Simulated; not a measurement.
## Which method gave which barrier?

Saddle point of CH₉NSi₂, singlet (CH₉NSi₂ ([CH3][SiH]([NH2])[SiH3]) → CH₆Si₂ ([CH2][SiH][SiH3]) + NH₃ (still joined by a long Si–N bond); bonds formed: N2–H4; bonds broken: C3–H4; bonds weakened to dative contacts: Si1–N2), PBE0-D4/def2-TZVP structure:

```xyz
13
angstrom
Si -0.4831 0.3405 -0.3229
N 0.9244 1.2695 0.5644
C -1.4192 0.3199 1.1988
H 0.0661 1.1396 1.3757
H -0.8457 1.3156 -1.3913
Si 0.5084 -1.5790 -1.2250
H 1.7830 0.7753 0.7863
H 1.1398 2.2215 0.2837
H -2.3470 0.8893 1.2378
H -1.5064 -0.6258 1.7328
H 1.0379 -2.4253 -0.1176
H -0.5012 -2.3684 -1.9798
H 1.6432 -1.2727 -2.1430
```

Computed with an electronic-structure code (basis: def2-TZVPP, with def2-QZVPP for the basis limit); correlated methods freeze the cores. Extrapolation: Hartree–Fock as exp(−7.88 √X), correlation as X^−2.97. Four methods, as single points on the PBE0-D4 structures, gave these electronic barriers from the start structure: 56.52, 61.17, 64.53, 78.36 kcal/mol.

Question: The methods were, in alphabetical order, CCSD(T), HF, PBE-D4, r2SCAN-D4. Which gave which? (Judge from chemistry; the calculation decides.)

Answer: By the calculation: PBE-D4 56.52; r2SCAN-D4 61.17; CCSD(T) 64.53; HF 78.36 kcal/mol. For comparison, CCSD(T) at an estimated basis limit (MP2 extrapolated from triple and quadruple zeta, plus CCSD(T) − MP2 in triple zeta) gives 64.56 kcal/mol.

No T1 diagnostic of these runs exceeds 0.015.

Labels in which every atom is bracketed show which atoms are joined, not bond orders.

For scale, one of the runs: CCSD(T)/def2-TZVPP, 272 basis functions, launched by `dft run in.yaml --threads 4 --pin off --events-out ev --progress --plain --max-ram 9574MiB`. The run took 2.5 min on 4 CPU threads of an Arm Neoverse V2 (shared host), with 6.8 GiB of host memory at its peak.
